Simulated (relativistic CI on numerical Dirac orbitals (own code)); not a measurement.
**Forbidden lines of At¹²⁺**

These numbers are calculated, not measured: Dirac-Coulomb-Breit CI, separate exchange-only KLI orbitals for each configuration, model QED (radiative potential, 1s self-energy scaled to tabulated hydrogen-like ionisation energies), unscaled Slater integrals (own radial code, finite nucleus).

Configuration list (outside the closed core [Kr] 4d10 4f14): 5s2 5p6 5d5, 5s2 5p6 5d4 5f, 5s2 5p6 5d4 6s, 5s2 5p5 5d6, 5s2 5p6 5d4 6p, 5s 5p6 5d6, 5s2 5p6 5d3 6s 6p, 5s2 5p6 5d3 5f 6s, 5s2 5p6 5d4 7s, 5s2 5p6 5d3 6s2, 5s2 5p6 5d2 5f 6s2, 5s2 5p6 5d2 6s2 6p, 5s2 5p6 5d2 6s2 7s, 5p6 5d7, 5p5 5d8. Double excitations out of closed p, d and f shells are left out; levels of such configurations are missing from the list, as are those of other unlisted configurations, and high levels can miss mixing partners.

| λ vac (nm) | Lower | Upper | Type | A (s⁻¹) | log gf |
| --- | --- | --- | --- | --- | --- |
| 141.90 | 5s2 5p6 5d5 6S_5/2 [1] | 5s2 5p6 5d5 2D_5/2 [10] | M1 | 3.60e+02 | -6.19 |
| 166.22 | 5s2 5p6 5d5 6S_5/2 [2] | 5s2 5p6 5d5 4P_3/2 [16] | M1 | 7.99e+02 | -5.88 |
| 168.05 | 5s2 5p6 5d5 4G_7/2 [3] | 5s2 5p6 5d5 4F_5/2 [21] | M1 | 7.11e+02 | -5.74 |
| 180.18 | 5s2 5p6 5d5 4G_7/2 [3] | 5s2 5p6 5d5 2H_9/2 [19] | M1 | 3.22e+02 | -5.81 |
| 192.81 | 5s2 5p6 5d5 4G_11/2 [5] | 5s2 5p6 5d5 2H_9/2 [19] | M1 | 3.39e+02 | -5.72 |
| 198.85 | 5s2 5p6 5d5 4G_9/2 [6] | 5s2 5p6 5d5 2G_7/2 [20] | M1 | 2.18e+02 | -5.99 |
| 210.66 | 5s2 5p6 5d5 4G_9/2 [6] | 5s2 5p6 5d5 2H_9/2 [19] | M1 | 9.50e+02 | -5.20 |
| 215.74 | 5s2 5p6 5d5 4G_7/2 [3] | 5s2 5p6 5d5 2F_5/2 [18] | M1 | 2.71e+02 | -5.94 |
| 216.95 | 5s2 5p6 5d5 6S_5/2 [1] | 5s2 5p6 5d5 4D_3/2 [4] | M1 | 1.24e+03 | -5.46 |
| 222.28 | 5s2 5p6 5d5 6S_5/2 [1] | 5s2 5p6 5d5 4G_7/2 [3] | M1 | 2.66e+02 | -5.80 |
| 231.81 | 5s2 5p6 5d5 6S_5/2 [2] | 5s2 5p6 5d5 2D_5/2 [10] | M1 | 1.20e+03 | -5.24 |
| 241.52 | 5s2 5p6 5d5 4D_3/2 [4] | 5s2 5p6 5d5 4P_3/2 [16] | M1 | 1.04e+03 | -5.44 |
| 247.46 | 5s2 5p6 5d5 4G_11/2 [5] | 5s2 5p6 5d5 2I_13/2 [17] | M1 | 1.30e+02 | -5.78 |
| 256.64 | 5s2 5p6 5d5 4G_7/2 [3] | 5s2 5p6 5d5 2G_9/2 [14] | M1 | 3.13e+02 | -5.51 |
| 266.93 | 5s2 5p6 5d5 4D_5/2 [7] | 5s2 5p6 5d5 2F_5/2 [18] | M1 | 7.17e+02 | -5.34 |
| 283.05 | 5s2 5p6 5d5 4G_11/2 [5] | 5s2 5p6 5d5 2G_9/2 [14] | M1 | 2.11e+02 | -5.60 |
| 303.95 | 5s2 5p6 5d5 4G_7/2 [3] | 5s2 5p6 5d5 4D_7/2 [11] | M1 | 2.56e+02 | -5.55 |
| 314.12 | 5s2 5p6 5d5 4G_11/2 [5] | 5s2 5p6 5d5 2I_11/2 [13] | M1 | 5.25e+02 | -5.03 |
| 365.84 | 5s2 5p6 5d5 6S_5/2 [1] | 5s2 5p6 5d5 6S_5/2 [2] | M1 | 6.21e+02 | -5.13 |
| 376.74 | 5s2 5p6 5d5 6S_5/2 [2] | 5s2 5p6 5d5 4D_5/2 [7] | M1 | 4.75e+02 | -5.22 |

Terms are leading LS components. Brackets give the number of a level in order of energy, since labels repeat. The list gives strong lines, with weight on those to low levels, among the lowest 200 of 1774 levels, so that lines to higher ones, which can be the strongest, are missing. Levels whose partners in the same complex of configurations lie outside the list can be far off, and so can their lines. Rates are taken at the computed energies, electric ones in the length gauge.

At this charge energies of transitions that change n are usually good to better than 1 %, and those within a shell (Δn = 0) to a few per cent. Terms inside the open d or f shell come out 10 to 20 % too wide with unscaled integrals. Levels and lines within the n = 5 or 6 shells can be off by up to 10 % or somewhat more, and those that change n by about 2 %, since core polarisation is missing.

LS names give the leading component of a level, which can be under half, so a name can repeat, a term be missing and a line seem to break the LS rules.

The run behind this took 1.4 s of wall time on one thread of Intel Xeon 6975P-C (Granite Rapids). The host was shared with other jobs, which can slow a run.
